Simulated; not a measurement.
Reaction (ligand exchange at the In–O bond): `CC[O][In]([F])[F]` + CH₃SH → `C[S][In]([F])[F]` + ethanol

Gas-phase electronic energies from the program, PBE0-D4/def2-TZVP geometries. CCSD(T)/CBS adds triple-zeta CCSD(T) − MP2 to the extrapolated MP2 energy (def2 sets, frozen cores). This one scheme is used for every species. DFT in def2-TZVPP. B3LYP here is the variant with VWN-RPA as its local correlation; programs differ in this. def2 core potentials past Kr. For In outer-core shells are correlated without core-valence functions, which leaves a few kJ/mol of doubt a bond. One conformer a species, not always the lowest.

Q: Is it downhill or uphill in electronic energy at CCSD(T)/CBS, and by how much? (An estimate is asked.)

A: Computed: Downhill: ΔE = -66.2 kJ/mol.

Q: What do these levels give: revPBE, r2SCAN, B3LYP, CCSD(T)/def2-SVP, HF/def2-TZVPP, MP2/def2-TZVPP? (Best estimate.)

A: Computed: revPBE -73.3, r2SCAN -70.4, B3LYP -72.3, CCSD(T)/def2-SVP -57.3, HF/def2-TZVPP -76.2, MP2/def2-TZVPP -68.4 kJ/mol.

Largest T1 diagnostic among the species: 0.017.

From BLYP to BHLYP (50 % exact exchange), in def2-TZVPP and without D4, ΔE moves by −8.2 kJ/mol. In def2-TZVPP, CCSD(T) changes the Hartree–Fock value by +10.5 kJ/mol (the triples alone add +2.0 kJ/mol) and MP2 changes it by +7.7 kJ/mol. At CCSD(T), def2-SVP lies +8.9 kJ/mol from the extrapolated value and def2-TZVPP +0.5 kJ/mol.

Wall times of runs on species here (6 to 11 atoms): PBE0-D4/def2-TZVPP single point (4 runs), 0.35 to 4 s each; CCSD(T)/def2-TZVPP single point (4 runs), 1.4 s to 9.4 min each. They ran on 2 to 4 threads of various Arm Neoverse and Intel Xeon processors (where recorded). Some hosts were shared with other jobs. The program was a development build.
